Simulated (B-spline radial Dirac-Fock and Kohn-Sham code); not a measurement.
**Elastic scattering of 264 eV electrons by the free neptunium atom**

These are calculated numbers from a radial atomic solver; the model is relativistic (Dirac) partial waves in the static field of the Dirac-Fock atom with Furness-McCarthy exchange, without polarisation or absorption potentials. Below a few hundred eV the neglected polarisation potential matters, most of all at small angles.

| θ (°) | dσ/dΩ (a₀²/sr) | Sherman function |
| --- | --- | --- |
| 0 | 202 | 0.000 |
| 0.5 | 201 | 0.000 |
| 1 | 197 | 0.000 |
| 2 | 185 | -0.001 |
| 4 | 143 | -0.002 |
| 8 | 56.7 | -0.007 |
| 12 | 18.0 | -0.015 |
| 16 | 8.96 | -0.003 |
| 24 | 7.35 | 0.046 |
| 32 | 4.19 | 0.089 |
| 45 | 0.225 | -0.098 |
| 60 | 1.71 | -0.121 |
| 75 | 0.841 | -0.012 |
| 90 | 0.0989 | 0.457 |
| 105 | 0.266 | -0.132 |
| 120 | 0.190 | -0.279 |
| 135 | 0.428 | -0.039 |
| 150 | 0.0294 | 0.020 |
| 165 | 0.639 | -0.005 |
| 180 | 1.67 | 0.000 |

The total elastic cross section is 22.3 a₀², the first transport cross section 5.69 a₀² and the second, weighted with (3/2) sin²θ, 8.45 a₀². The mean deflection is ⟨1 − cos θ⟩ = 0.255, and 7.5 % of the collisions scatter beyond 90°.

On this grid of angles the cross section has minima near 45°, 90°, 120°, 150°, from interference among the few low partial waves with large phase shifts.

Phase shifts modulo π (rad) for κ = −1 to −5: 1.538, -0.916, -0.325, -0.122, -0.236.
